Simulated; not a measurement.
Consider the formal exchange of groups at a C–O bond: `C[O][Ga]([Br])[O][SiH3]` + `CCCC(C)C` → `CCCCC(C)C` + `[OH][Ga]([Br])[O][SiH3]`.

Computed with an electronic-structure code on PBE0-D4/def2-TZVP structures; ΔE is electronic, products minus reactants. CBS: MP2 limit from def2 TZ/QZ plus the TZ coupled-cluster correction, frozen cores. Functionals use def2-TZVPP. B3LYP here is the variant with VWN-RPA as its local correlation; programs differ in this. For Br, Ga outer-core shells are correlated without core-valence functions, which leaves a few kJ/mol of doubt a bond. Scalar relativity is left out up to krypton. Each species was taken in one conformer, which may not be the lowest.

```tsv
level	ΔE (kJ/mol)	difference from CCSD(T)/CBS
PBE-D4	-57.9	5.3
B3LYP-D4	-53.3	9.9
ωB97M-V	-60.7	2.5
r2SCAN	-59.5	3.7
B3LYP	-56.0	7.2
HF/def2-TZVPP	-55.4	7.8
CCSD/def2-TZVPP	-60.7	2.5
HF/def2-QZVPP	-55.3	7.9
MP2/def2-QZVPP	-67.1	-3.9
HF/CBS(def2)	-55.3	7.9
CCSD(T)/CBS	-63.2	0
```

Largest T1 diagnostic among the species: 0.012.

In def2-TZVPP, CCSD(T) changes the Hartree–Fock value by −5.2 kJ/mol (the triples alone add +0.1 kJ/mol) and MP2 changes it by −10.2 kJ/mol.

CCSD(T)/CBS has its own doubt, a few kJ/mol and more with outer-core shells, so smaller differences from it don't rank the levels.

Wall times of runs on species here (9 to 23 atoms): PBE-D4/def2-TZVPP single point (4 runs), 2.7 to 8.5 s each on 2 to 3 threads, plus one NVIDIA H100 GPU for 3 of the runs; PBE0-D4/def2-TZVP vibrational analysis, 56 s on one NVIDIA H100 GPU, with 2 threads. The processor was AMD EPYC 7R13 (where recorded). Some hosts and some GPUs were shared, and the program was a development build.
